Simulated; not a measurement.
Candidate structures and what became of them. CH8Si3, drawn as C1[SiH2][SiH2][SiH2]1. Multiplicity 1 throughout.

Start A:

```xyz
12

C      0.7126     0.4450     1.0250
Si     0.8643    -1.1574     0.0537
Si    -0.8426    -0.5262    -1.2120
Si    -0.7378     1.2364     0.1282
H      1.6291     1.0616     0.9235
H      0.4642     0.2457     2.0876
H      2.1236    -1.2223    -0.7022
H      0.5413    -2.3305     0.8789
H     -0.4471    -0.2184    -2.5942
H     -2.0479    -1.3396    -0.9945
H     -0.3388     2.4570    -0.5876
H     -1.9210     1.3487     0.9935
```
Charge 0, spin multiplicity 1.

Calculation: PBE0/def2-TZVP, restricted.

|  | start | first stationary point | final structure | point group | ΔE (kcal/mol) |
|---|---|---|---|---|---|
| A | force-field geometry of the drawing | first-order saddle (C2v; mode on H; against the end: another conformation, Si–C–Si–Si torsions 0° against 25°) | same bonds | Cs | 0.0 |
| B | unrefined distance-geometry conformer 1 | minimum | same bonds | Cs | 0.0 |
| C | unrefined distance-geometry conformer 4 | minimum | same bonds | Cs | 0.0 |
| D | unrefined distance-geometry conformer 2 | minimum | same bonds | Cs | 0.0 |
| E | flat 2D drawing taken as the geometry | first-order saddle (C2v; mode on H; against the end: another conformation, Si–C–Si–Si torsions 0° against 26°) | same bonds | Cs | 0.0 |

A symmetric start tends to keep its symmetry and may stop on a saddle point; such points were followed down their imaginary modes. ΔE is the electronic energy of the final structure above the lowest one found. Bonds are judged by distance (1.2 times the sum of covalent radii, 1.32 for bridging hydrogen, 1.5 where pieces are held stiffly; atoms across a flat four-ring of two O, N, S or halogen bridges, and doubly bridged s-block atoms, are not joined). An optimiser finds the nearest stationary point, so a lower structure may exist. Ring puckers were sampled by these starts alone.
